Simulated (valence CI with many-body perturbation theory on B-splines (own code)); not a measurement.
Energy levels of Db III

Computed by configuration interaction combined with many-body perturbation theory (CI+MBPT): three valence electrons over a frozen Dirac-Fock core [Rn] 5f14, radial functions for each j: 7 s, 7 p, 8 d, 6 f, 4 g, 1 h, with the one-electron correlation potential Σ1, the two-electron term Σ2, the three-electron term Σ3, Breit, model QED; selected CI, second order for the rest, scaled by the run's own slope (own B-spline code, finite nucleus).

No measured spectrum was set against this ion. As an estimate, terms of the open shell hold to 2 to 4 % of their energy, and close levels can change places; different configurations can be misplaced against each other by 1,000 to 8,000 cm⁻¹.

Levels 1 to 32 of 32, with energies above the lowest level, 6d.7s2 2D_3/2. "Leading %" is the weight of the configuration and term that name the level; weights of strongly mixed levels are sums over their largest components and can fall short, so below about 35 % the name and the second component can differ from the true leading terms, or belong to a minority configuration. In the jj column 3d3/2^4 stands for four electrons in 3d with j = 3/2.

```tsv
No.	Configuration	Term	J	E (eV)	Leading %	g	Leading jj
1	6d.7s2	2D	3/2	0.0000	44	0.688	6d3/2^2 7s (46 %)
2	6d2.7s	4F	3/2	0.5090	63	0.544	6d3/2^2 7s (42 %)
3	6d2.7s	4F	5/2	0.5178	61	1.069	6d3/2^2 7s (74 %)
4	6d.7s2	2D	5/2	1.332	45	1.163	6d5/2 7s^2 (45 %)
5	6d2.7s	4F	7/2	1.399	94	1.232	6d3/2 6d5/2 7s (92 %)
6	6d2.7s	4P	1/2	1.716	73	2.279	6d3/2^2 7s (76 %)
7	6d3	4F	3/2	1.822	49	0.716	6d3/2^3 (68 %)
8	6d2.7s	4F	9/2	2.036	81	1.294	6d3/2 6d5/2 7s (58 %)
9	6d2.7s	2F	5/2	2.299	54	1.012	6d3/2 6d5/2 7s (51 %)
10	6d2.7s	4P	3/2	2.304	93	1.691	6d3/2 6d5/2 7s (96 %)
11	6d2.7s	2P	1/2	2.348	40	1.120	6d3/2 6d5/2 7s (58 %)
12	6d3	4F	3/2	2.441	37	0.933	6d3/2^2 6d5/2 (55 %)
13	6d2.7s	4P	5/2	2.533	50	1.316	6d3/2 6d5/2 7s (68 %)
14	6d3	4F	5/2	2.647	79	1.085	6d3/2^2 6d5/2 (75 %)
15	6d2.7s	2G	7/2	2.749	53	0.950	6d3/2 6d5/2 7s (63 %)
16	6d3	2G	9/2	3.017	31	1.153	6d3/2^2 6d5/2 (46 %)
17	6d3	4F	7/2	3.074	47	1.158	6d3/2^2 6d5/2 (45 %)
18	6d2.7s	2D	3/2	3.441	51	1.090	6d5/2^2 7s (41 %)
19	6d3	4F	7/2	3.668	38	1.134	6d3/2 6d5/2^2 (54 %)
20	6d2.7s	2G	9/2	3.772	44	1.176	6d3/2^2 6d5/2 (30 %)
21	6d2.7s	2D	5/2	3.774	44	1.276	6d5/2^2 7s (72 %)
22	6d3	4P	1/2	3.869	88	2.465	6d3/2^2 6d5/2 (52 %)
23	6d3	2H	9/2	4.230	58	1.076	6d3/2 6d5/2^2 (69 %)
24	6d3	4P	3/2	4.240	50	1.445	6d5/2^2 7s (30 %)
25	6d3	4P	5/2	4.344	88	1.548	6d3/2 6d5/2^2 (53 %)
26	6d3	2G	7/2	4.637	53	0.932	6d3/2 6d5/2^2 (39 %)
27	6d3	2H	11/2	4.905	99	1.091	6d3/2 6d5/2^2 (99 %)
28	6d3	2D	3/2	4.905	58	0.951	6d3/2 6d5/2^2 (74 %)
29	6d.7s.7p	4F°	3/2	5.072	69	0.534	6d3/2 7s 7p1/2 (90 %)
30	7s2.7p	2P°	1/2	5.178	46	0.559	7s^2 7p1/2 (46 %)
31	6d.7s.7p	4F°	5/2	5.290	22	0.937	6d3/2 7s 7p1/2 (52 %)
32	6d2.7s	2S	1/2	5.397	56	1.661	6d5/2^2 7s (39 %)
```

Names give the largest LS component (configuration and term), which can be under half, so a name can repeat, a term be missing and a line seem to break the LS rules; names also repeat where a configuration has a term twice.

The ionisation energy to 6d2 3F_2 of the next ion comes out as 24.638 eV (NIST: 23.1 ± 1.6 eV (theoretical)). All 32 levels together are meant to be complete up to 5.501 eV.

Cost: the run behind this needed 89 s on one thread of Arm Neoverse V2. The host was shared with other jobs, which can slow a run.
